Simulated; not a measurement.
Species: Sg. Configuration: [Rn] 5f14 6d4 7s2. All-electron calculation, scalar-relativistic Kohn-Sham, PBE, spin-polarised, spherical densities, finite nucleus; open shells are filled with parallel spins first (spin-orbit coupling, left out, can overturn this in heavy ions); Fermi nuclear charge, rms radius 5.97 fm (estimated from 0.836 A^(1/3) + 0.57 fm). Program: a radial shooting solver on a logarithmic mesh with Libxc functionals.

X-ray form factor f0, the Fourier transform of the density (f0(0) = 106):

sin(theta)/lambda (1/angstrom)  f0 (electrons)
0.05                                   104.500
0.1                                    100.699
0.15                                    95.869
0.2                                     90.832
0.25                                    85.895
0.3                                     81.151
0.4                                     72.402
0.5                                     64.838
0.6                                     58.486
0.8                                     48.750
1                                       41.768
1.25                                    35.371
1.5                                     30.388
2                                       22.537

Time and hardware: the run behind this took 0.36 s on one thread (processor not recorded).
